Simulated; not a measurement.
Es24+, 75 electrons, occupied as [Xe] 4f14 5d6 6s1 (not the ground configuration). Calculated with a radial shooting solver on a logarithmic mesh with Libxc functionals: scalar-relativistic Kohn-Sham, PBE, spin-unpolarised, spherical densities, point nucleus. Some entries of the table are withheld. Estimate them.

| orbital | occ. | eigenvalue (eV) | <1/r> (bohr^-1) | <r^2> (bohr^2) |
|---|---|---|---|---|
| 1s | 2 | -139989.1 | (1) | 0.0002103 |
| 2s | 2 | -27433.25 | 33.45 | 0.003112 |
| 2p | 6 | -22214.77 | 26.56 | 0.002917 |
| 3s | 2 | -7535.756 | (2) | 0.01997 |
| 3p | 6 | -6112.823 | 10.32 | 0.02216 |
| 3d | 10 | -5028.809 | 9.479 | 0.01858 |
| 4s | 2 | -2433.405 | 5.368 | 0.09025 |
| 4p | 6 | (3) | 4.616 | 0.1076 |
| 4d | 10 | -1554.381 | 4.173 | 0.1157 |
| 4f | 14 | -1134.922 | 3.846 | 0.1083 |
| 5s | 2 | -984.8638 | 2.563 | 0.3481 |
| 5p | 6 | -826.1497 | 2.231 | 0.4286 |
| 5d | 6 | -671.3341 | 1.975 | 0.5173 |
| 6s | 1 | -520.4171 | 1.419 | 1.077 |

Answer. 
(1) 1s <1/r> (bohr^-1): 142.0
(2) 3s <1/r> (bohr^-1): 12.22
(3) 4p eigenvalue (eV): -1968.585

Timing: the calculation behind this took 0.22 s (wall time) on one thread (processor not recorded).
